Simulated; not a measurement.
Start from `C/C(F)=C/C(F)F` and change one atom or group (the configuration at the double bond changes too) to get `C/C(F)=C\F`.

PBE0-D4/def2-TZVP geometries, multiplicity 1. Each molecule was computed in one conformer, which needn't be the lowest.

```tsv
property	`C/C(F)=C/C(F)F`
HOMO energy (B3LYP/def2-TZVPP) / eV	-7.71
size of the dipole moment (B3LYP/def2-TZVPP) / D	3.10
HOMO–LUMO gap (PBE0/def2-TZVPP) / eV	7.69
HOMO–LUMO gap (B3LYP/def2-TZVPP) / eV	7.22
zero-point energy (PBE0-D4/def2-TZVP) / kJ/mol	226.5
size of the dipole moment (ωB97M-V/def2-TZVPP) / D	3.11
```

(1) What does the change do to each property? (Best estimate.)

## Answers

(1) Computed: 
```
                                          property  `C/C(F)=C\F`  shift
               HOMO energy (B3LYP/def2-TZVPP) / eV         -6.94   0.77
  size of the dipole moment (B3LYP/def2-TZVPP) / D          0.70  -2.40
              HOMO–LUMO gap (PBE0/def2-TZVPP) / eV          7.70   0.01
             HOMO–LUMO gap (B3LYP/def2-TZVPP) / eV          7.21  -0.01
    zero-point energy (PBE0-D4/def2-TZVP) / kJ/mol         170.6  -55.9
size of the dipole moment (ωB97M-V/def2-TZVPP) / D          0.70  -2.41
```

The zero-point energy changes by -55.9 kJ/mol with -9 modes. Dipoles are sizes alone; their direction can turn.

Positive LUMOs are unbound, so they and the gaps depend on the basis.

B3LYP here is the variant with VWN-RPA as its local correlation; programs differ in this.

Wall-clock times of runs on species here (9 to 12 atoms): PBE0-D4/def2-TZVPP single point (2 runs), 2.6 to 3.1 s each; B97M-V/def2-TZVPP single point (2 runs), 6.5 to 11 s each; wB97M-V/def2-TZVPP single point (2 runs), 8 to 14 s each; PBE0-D4/def2-TZVP relaxation (2 runs), 16 to 31 s each; PBE0-D4/def2-TZVP vibrational analysis (2 runs), 1.8 to 3.6 min each. They ran on 2 to 4 threads of Arm Neoverse V2 (where recorded). Some hosts were shared, and the program was a development build.
